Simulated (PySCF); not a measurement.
# Radial density of Ds¹⁰³⁺ (darmstadtium, charge +103)

UHF, [He] 2s2 2p3, high-spin 4S determinant. Calculation: PySCF 2.14, in an even-tempered Gaussian basis (17 s from 110 bohr⁻², ratio 2.2; 14 p from 140 bohr⁻², ratio 2.2; 5 d from 510 bohr⁻², ratio 2.4; 5 f from 770 bohr⁻², ratio 2.4; 4 g from 1200 bohr⁻², ratio 2.4); the spin-free X2C one-electron Hamiltonian (Gaussian nucleus).

```
r (bohr)  4πr²ρ (e/bohr)  4πr²(ρα − ρβ)
  0.0143           94.36        32.9264
  0.0240           107.5        62.4612
  0.0404           106.4        59.7949
  0.0679           29.70        17.5055
   0.114          0.9936         0.6814
   0.192        0.001211         0.0010
```

Densities and radii are taken from the X2C orbitals without a picture-change correction, which distorts them close to the nucleus.

Spin-orbit coupling, which splits the p, d and f shells strongly at this Z, is absent. Spin-orbit coupling is strong in this species (close to jj coupling), so the high-spin LS determinant is a model state, not a physical level.

Cost: the PySCF run behind this needed 36 s of wall time on one thread of Arm Neoverse N1. The host was shared with other jobs, which can slow a run. Work shared with other runs, such as the integrals, isn't counted.
